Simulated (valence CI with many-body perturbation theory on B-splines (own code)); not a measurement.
E1 line list for Es¹⁸⁺

Level of theory: configuration interaction combined with many-body perturbation theory (CI+MBPT): three valence electrons over a frozen Dirac-Fock core [Xe] 4f14 5d10, a basis of 8 s, 8 p, 9 d, 9 f, 6 g, 3 h, 2 i functions for each j, with the one-electron correlation potential Σ1, the two-electron term Σ2, the three-electron term Σ3, Breit, model QED; selected CI, second order for the rest (own B-spline code, finite nucleus).

No measured spectrum was set against this ion. As an estimate, terms of the open shell hold to a few per cent of their energy, and close levels can change places; configurations with another count of f electrons can be misplaced by thousands of cm⁻¹. Core correlation moves these levels by up to 15000 cm⁻¹, and in measured spectra 5 to 20 % of such shifts remained as error; rates that hang on mixing are uncertain with them.

Lines 101 to 150 of 180 in falling wavelength, among levels below 458660 cm⁻¹, chosen from the strongest by gf and those to the six lowest levels. Wavelengths and rates use the calculated energies, so an error of 4000 cm⁻¹ moves a line at 434.6 Å by 1.7 % and its rate by three times that or more. Electric multipoles are in the length gauge, E1 and E2 with the static RPA response of the core. Weak lines are less certain than strong ones. Lines between different terms over intervals too small for the method are left out, as are lines whose strength nearly cancels. Where a level lies close to another of its J and parity, the split of strength between their lines is uncertain. The highest levels of a list are the least certain.

Levels are named by their leading jj configuration (3d3/2^4 stands for four electrons in 3d with j = 3/2), which in mixed levels can hold well under half, so a name can repeat and another be missing. Letters in brackets count levels of one name in rising energy.

| λ vac (Å) | Upper | Lower | A (s⁻¹) | S (a.u.) |
| --- | --- | --- | --- | --- |
| 434.6 | (5f7/2^2 6s) J=5/2 | (5f7/2 6s^2) J=7/2 | 4.11e+07 | 9.99e-03 |
| 434.4 | (5f5/2 5f7/2^2) J=11/2 [b] | (5f7/2^2 6s) J=13/2 | 1.88e+07 | 9.13e-03 |
| 434.4 | (5f7/2 6s 6p1/2) J=7/2 [a] | (5f7/2 6s^2) J=7/2 | 3.85e+08 | 1.25e-01 |
| 434.0 | (5f5/2^2 6p1/2) J=3/2 | (5f5/2 5f7/2 6s) J=5/2 [b] | 4.50e+07 | 7.26e-03 |
| 433.7 | (5f5/2 5f7/2^2) J=5/2 [b] | (5f5/2 5f7/2 6s) J=3/2 [a] | 6.81e+07 | 1.64e-02 |
| 431.8 | (5f5/2 5f7/2^2) J=9/2 [c] | (5f5/2 5f7/2 6s) J=7/2 [b] | 2.75e+07 | 1.09e-02 |
| 430.2 | (5f5/2 5f7/2^2) J=11/2 [b] | (5f5/2 5f7/2 6s) J=9/2 [b] | 1.41e+08 | 6.63e-02 |
| 429.4 | (5f5/2^2 6p1/2) J=3/2 | (5f5/2 6s 6p1/2) J=5/2 [a] | 7.68e+07 | 1.20e-02 |
| 429.3 | (5f5/2 5f7/2^2) J=3/2 [b] | (5f5/2 5f7/2 6s) J=5/2 [a] | 2.02e+08 | 3.15e-02 |
| 429.1 | (5f5/2 5f7/2 6s) J=3/2 [b] | (5f5/2 6s^2) J=5/2 | 1.52e+08 | 2.37e-02 |
| 428.6 | (5f5/2^2 5f7/2) J=5/2 [a] | (5f5/2^2 6s) J=7/2 | 1.23e+06 | 2.88e-04 |
| 428.3 | (5f5/2^2 5f7/2) J=3/2 [b] | (5f5/2^2 6s) J=5/2 | 1.93e+08 | 2.99e-02 |
| 428.2 | (5f5/2 5f7/2^2) J=9/2 [c] | (5f5/2 5f7/2 6s) J=9/2 [b] | 2.68e+07 | 1.04e-02 |
| 427.4 | (5f5/2 5f7/2^2) J=13/2 [b] | (5f7/2^2 6s) J=13/2 | 8.19e+07 | 4.42e-02 |
| 425.9 | (5f5/2^2 5f7/2) J=7/2 [a] | (5f5/2^2 6s) J=7/2 | 2.82e+05 | 8.60e-05 |
| 425.2 | (5f5/2^2 5f7/2) J=7/2 [b] | (5f5/2^2 6s) J=9/2 | 6.50e+06 | 1.97e-03 |
| 420.3 | (5f5/2^2 6p1/2) J=7/2 | (5f5/2 5f7/2 6s) J=9/2 [a] | 8.11e+07 | 2.38e-02 |
| 419.7 | (5f5/2^2 5f7/2) J=3/2 [b] | (5f5/2^2 6s) J=3/2 | 3.94e+07 | 5.75e-03 |
| 418.2 | (5f5/2^2 5f7/2) J=1/2 | (5f5/2^2 6s) J=3/2 | 3.15e+06 | 2.28e-04 |
| 418.0 | (5f5/2^2 5f7/2) J=5/2 [b] | (5f5/2^2 6s) J=3/2 | 3.26e+05 | 7.06e-05 |
| 416.9 | (5f5/2^2 5f7/2) J=11/2 [b] | (5f5/2^2 6s) J=9/2 | 5.07e+06 | 2.18e-03 |
| 415.9 | (5f5/2 5f7/2^2) J=11/2 [b] | (5f5/2 5f7/2 6s) J=9/2 [a] | 7.94e+07 | 3.38e-02 |
| 415.1 | (5f5/2 6s 6p1/2) J=7/2 | (5f5/2 6s^2) J=5/2 | 2.32e+09 | 6.54e-01 |
| 414.3 | (5f7/2^3) J=9/2 | (5f5/2 5f7/2 6s) J=7/2 [b] | 2.36e+08 | 8.29e-02 |
| 414.3 | (5f5/2 5f7/2^2) J=9/2 [a] | (5f5/2^2 6s) J=9/2 | 5.70e+08 | 2.00e-01 |
| 414.2 | (5f5/2^2 5f7/2) J=7/2 [b] | (5f5/2^2 6s) J=7/2 | 2.06e+06 | 5.78e-04 |
| 413.9 | (5f5/2 5f7/2^2) J=5/2 [b] | (5f5/2 5f7/2 6s) J=5/2 [a] | 5.19e+07 | 1.09e-02 |
| 412.5 | (5f5/2^2 6p1/2) J=3/2 | (5f5/2 5f7/2 6s) J=5/2 [a] | 2.15e+08 | 2.98e-02 |
| 411.8 | (5f7/2^2 6s) J=7/2 | (5f5/2 6s^2) J=5/2 | 4.13e+08 | 1.14e-01 |
| 410.5 | (5f5/2 5f7/2^2) J=7/2 [b] | (5f5/2 5f7/2 6s) J=9/2 [a] | 7.51e+07 | 2.05e-02 |
| 409.7 | (5f5/2 5f7/2^2) J=11/2 [b] | (5f5/2 5f7/2 6s) J=11/2 [a] | 1.84e+08 | 7.50e-02 |
| 407.9 | (5f5/2 5f7/2^2) J=9/2 [c] | (5f5/2 5f7/2 6s) J=11/2 [a] | 4.17e+07 | 1.40e-02 |
| 407.4 | (5f5/2^2 6p1/2) J=9/2 | (5f5/2^2 6s) J=9/2 | 2.03e+09 | 6.76e-01 |
| 406.8 | (5f5/2 6s 6p1/2) J=5/2 [b] | (5f5/2 6s^2) J=5/2 | 1.94e+09 | 3.86e-01 |
| 405.7 | (5f7/2 6s 6p1/2) J=9/2 | (5f7/2 6s^2) J=7/2 | 2.89e+09 | 9.53e-01 |
| 404.4 | (5f5/2 6s 6p1/2) J=3/2 | (5f5/2 6s^2) J=5/2 | 2.48e+09 | 3.23e-01 |
| 403.8 | (5f5/2 5f7/2^2) J=9/2 [a] | (5f5/2^2 6s) J=7/2 | 9.86e+08 | 3.21e-01 |
| 402.7 | (5f5/2 5f7/2^2) J=5/2 [a] | (5f5/2^2 6s) J=5/2 | 1.06e+09 | 2.05e-01 |
| 402.2 | (5f5/2 5f7/2^2) J=3/2 [a] | (5f5/2^2 6s) J=3/2 | 2.64e+06 | 3.39e-04 |
| 401.9 | (5f5/2^2 5f7/2) J=5/2 [b] | (5f5/2^2 6s) J=7/2 | 1.34e+05 | 2.58e-05 |
| 401.6 | (5f5/2 5f7/2^2) J=9/2 [b] | (5f5/2^2 6s) J=9/2 | 1.91e+07 | 6.09e-03 |
| 400.9 | (5f5/2 5f7/2^2) J=7/2 [a] | (5f5/2^2 6s) J=9/2 | 2.48e+08 | 6.32e-02 |
| 398.8 | (5f5/2^2 6p1/2) J=5/2 | (5f5/2^2 6s) J=5/2 | 1.60e+09 | 3.01e-01 |
| 398.7 | (5f7/2 6s 6p1/2) J=5/2 | (5f7/2 6s^2) J=7/2 | 3.05e+09 | 5.73e-01 |
| 398.2 | (5f7/2^3) J=9/2 | (5f5/2 5f7/2 6s) J=7/2 [a] | 1.23e+08 | 3.82e-02 |
| 397.9 | (5f7/2^3) J=9/2 | (5f5/2 5f7/2 6s) J=9/2 [a] | 6.36e+08 | 1.98e-01 |
| 397.8 | (5f5/2 5f7/2^2) J=5/2 [b] | (5f5/2 5f7/2 6s) J=7/2 [a] | 1.23e+08 | 2.28e-02 |
| 397.2 | (5f5/2^2 6p1/2) J=9/2 | (5f5/2^2 6s) J=7/2 | 3.34e+09 | 1.03e+00 |
| 395.7 | (5f5/2 5f7/2^2) J=11/2 [a] | (5f5/2^2 6s) J=9/2 | 2.29e+06 | 8.40e-04 |
| 395.1 | (5f5/2 5f7/2^2) J=5/2 [a] | (5f5/2^2 6s) J=3/2 | 1.48e+09 | 2.71e-01 |

Cost: the run behind this needed 3.5 min (wall time) on one thread of Arm Neoverse V1. The host was shared with other jobs, which can slow a run.
